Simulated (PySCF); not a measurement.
Compound: AuCl3(NCMe), C₂H₃AuCl₃N (singlet state).
Bonds: Au1–Cl2, Au1–Cl3, Au1–Cl4, Au1–N5, N5–C6, C6–C7. Hydrogens: H8, H9, H10 on C7.

Computed by this run: PBE0-D3(BJ)/def2-SVP geometry optimisation, gas phase, def2 core potentials past Kr in PySCF; density fitting, grid level 1; the optimiser is geomeTRIC in internal coordinates, started from a GFN2-xTB structure with every atom displaced at random (about 0.03 Å).

The end geometry, which sets the zero of energy:
```
atom  x, y, z in Å
Au1     0.0061    2.2559   -0.0240
Cl2     2.3182    2.2308    0.0374
Cl3    -0.0157    4.5077   -0.0260
Cl4    -2.3051    2.1907   -0.0954
N5      0.0213    0.2270   -0.0138
C6      0.0225   -0.9217    0.0029
C7      0.0204   -2.3655    0.0266
H8     -0.0845   -2.7507   -0.9979
H9     -0.8224   -2.7216    0.6364
H10     0.9638   -2.7293    0.4582
```

Task: These geometries come from the run, each turned onto the end geometry. Order them by energy, lowest first.
A.
```
atom  x, y, z in Å
Au1     0.0536    2.2505    0.0011
Cl2     2.3612    2.3818    0.0707
Cl3    -0.1030    4.4888   -0.1664
Cl4    -2.2501    2.0381   -0.0432
N5      0.1652    0.2243    0.0957
C6      0.0748   -0.9203    0.0544
C7     -0.0242   -2.3598    0.0076
H8     -0.1446   -2.6853   -1.0356
H9     -0.8961   -2.6874    0.5920
H10     0.8878   -2.8074    0.4280
```
B.
```
atom  x, y, z in Å
Au1     0.0588    2.2477    0.0213
Cl2     2.3649    2.2586    0.0973
Cl3    -0.1995    4.4936   -0.2398
Cl4    -2.2566    2.1253   -0.0157
N5      0.2064    0.2359    0.1283
C6      0.0976   -0.9167    0.0703
C7     -0.0134   -2.3562   -0.0060
H8     -0.1370   -2.6585   -1.0552
H9     -0.8814   -2.6764    0.5827
H10     0.8847   -2.8300    0.4213
```
C.
```
atom  x, y, z in Å
Au1     0.0315    2.2591   -0.0216
Cl2     2.3405    2.3107    0.0375
Cl3    -0.0534    4.5080   -0.0589
Cl4    -2.2776    2.1025   -0.0850
N5      0.0874    0.2264    0.0292
C6      0.0483   -0.9210    0.0214
C7     -0.0019   -2.3641    0.0234
H8     -0.1146   -2.7287   -1.0082
H9     -0.8629   -2.7016    0.6180
H10     0.9276   -2.7682    0.4487
```
D.
```
atom  x, y, z in Å
Au1     0.1649    2.1221    0.0513
Cl2     2.3435    2.6530    0.1034
Cl3    -0.2598    4.3506   -0.2947
Cl4    -2.0933    2.0983   -0.0022
N5      0.2485    0.1578    0.1581
C6      0.0918   -0.9407    0.0864
C7     -0.0423   -2.3648   -0.0177
H8     -0.1745   -2.6094   -1.0816
H9     -0.9535   -2.6527    0.6112
H10     0.7995   -2.8910    0.3902
```
E.
```
atom  x, y, z in Å
Au1     0.0879    2.1970    0.0342
Cl2     2.3350    2.6262    0.1003
Cl3    -0.0610    4.4604   -0.2643
Cl4    -2.2039    1.9521   -0.0074
N5      0.2082    0.1991    0.1444
C6      0.0772   -0.9371    0.0793
C7     -0.0466   -2.3720   -0.0120
H8     -0.1753   -2.6518   -1.0670
H9     -0.9285   -2.6812    0.5887
H10     0.8315   -2.8694    0.4084
```

Result: C (0.003 eV), A (0.011 eV), B (0.075 eV), E (0.130 eV), D (0.585 eV).

In the order of the answer:

| step | E above end (eV) | largest force (eV/Å) | rms force component (eV/Å) | rms distance from end (Å) | rms bond change (Å) | bond most changed (Å) |
| --- | --- | --- | --- | --- | --- | --- |
| 6 | 0.003 | 0.17 | 0.045 | 0.058 | 0.002 | Au1–N5 +0.005 |
| 4 | 0.011 | 0.13 | 0.034 | 0.125 | 0.001 | Au1–N5 +0.002 |
| 2 | 0.075 | 1.48 | 0.383 | 0.146 | 0.010 | Au1–Cl3 +0.024 |
| 1 | 0.130 | 1.33 | 0.349 | 0.215 | 0.017 | Au1–Cl3 +0.036 |
| 0 | 0.585 | 5.34 | 1.539 | 0.259 | 0.044 | Au1–Cl2 -0.070 |

The cost below is that of the whole optimisation. The run took 2.1 min of wall time on Arm Neoverse V2, one thread, shared host, and the process peaked at 0.57 GiB of memory.
